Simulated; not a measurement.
C₁₀H₁₂S₂W⁻, that is WCp2(SH)2 with one electron more. Charge -1, multiplicity 2. Geometry PBE-D4/def2-SVP, that of the neutral singlet; atoms count from 1.

Cartesian coordinates in Å:
```
W 0.174 -0.150 -0.100
C -0.992 0.514 1.734
C 0.405 0.701 2.049
C 0.974 -0.614 2.167
C -0.024 -1.575 1.885
C -1.252 -0.899 1.579
H -1.745 1.308 1.684
H 0.916 1.645 2.269
H 2.030 -0.833 2.352
H 0.137 -2.656 1.816
H -2.218 -1.373 1.369
C -1.662 1.093 -1.006
C -1.259 0.084 -1.925
C 0.091 0.405 -2.333
C 0.483 1.623 -1.680
C -0.589 2.035 -0.851
H -2.629 1.130 -0.490
H -1.859 -0.761 -2.279
H 0.707 -0.178 -3.024
H 1.460 2.109 -1.763
H -0.576 2.899 -0.174
S 2.602 -0.111 -0.325
H 2.873 -1.370 -0.814
S 0.298 -2.412 -0.991
H 1.653 -2.612 -1.148
```

In the def2 sets W takes a core potential; there is no spin–orbit coupling. The highest occupied level of the charge -1 doublet lies above zero (up to 1.71 eV). By energy differences it is unbound by 0.34 eV (vertical, against the charge 0 singlet, at PBE0-D4/def2-SVP) and held by the finite basis.

Problem. Estimate the Mulliken populations from the PBE0/def2-SVP orbitals of the program.

Solution. 
| atom | charge (e) | spin (α − β) | d electrons |
| --- | --- | --- | --- |
| W1 | -0.27 | 0.80 | 5.00 |
| C2 | -0.14 | 0.12 | – |
| C3 | -0.11 | -0.02 | – |
| C4 | 0.06 | 0.00 | – |
| C5 | 0.06 | 0.02 | – |
| C6 | -0.10 | -0.03 | – |
| H7 | 0.00 | 0.01 | – |
| H8 | 0.02 | 0.00 | – |
| H9 | 0.04 | 0.00 | – |
| H10 | 0.04 | 0.00 | – |
| H11 | 0.02 | 0.00 | – |
| C12 | -0.09 | 0.05 | – |
| C13 | -0.05 | -0.01 | – |
| C14 | -0.02 | -0.03 | – |
| C15 | 0.01 | 0.01 | – |
| C16 | -0.07 | 0.08 | – |
| H17 | 0.01 | 0.00 | – |
| H18 | 0.04 | 0.00 | – |
| H19 | 0.05 | 0.01 | – |
| H20 | 0.04 | 0.00 | – |
| H21 | 0.01 | 0.00 | – |
| S22 | -0.31 | -0.01 | – |
| H23 | 0.02 | 0.00 | – |
| S24 | -0.30 | -0.01 | – |
| H25 | 0.02 | 0.00 | – |
Mulliken values depend strongly on the basis.

Problem. Where does the spin sit?

Solution. Summed by element: W 0.80, C 0.20, H 0.02, S -0.02, of 1 unpaired in all. Largest on single atoms: W1 0.80, C2 0.12, C16 0.08.

Problem. And the Mayer bond orders between heavy atoms (over 0.3)?

Solution. W1–C2 0.34 (2.27 Å); W1–C3 0.44 (2.32 Å); W1–C6 0.45 (2.33 Å); W1–C13 0.43 (2.33 Å); W1–C14 0.47 (2.30 Å); W1–C15 0.37 (2.39 Å); W1–S22 1.14 (2.44 Å); W1–S24 1.15 (2.43 Å); C2–C3 1.15 (1.44 Å); C2–C6 1.15 (1.45 Å); C3–C4 1.13 (1.44 Å); C4–C5 1.29 (1.41 Å); C5–C6 1.14 (1.43 Å); C12–C13 1.17 (1.42 Å); C12–C16 1.30 (1.44 Å); C13–C14 1.11 (1.45 Å); C14–C15 1.15 (1.44 Å); C15–C16 1.20 (1.42 Å).
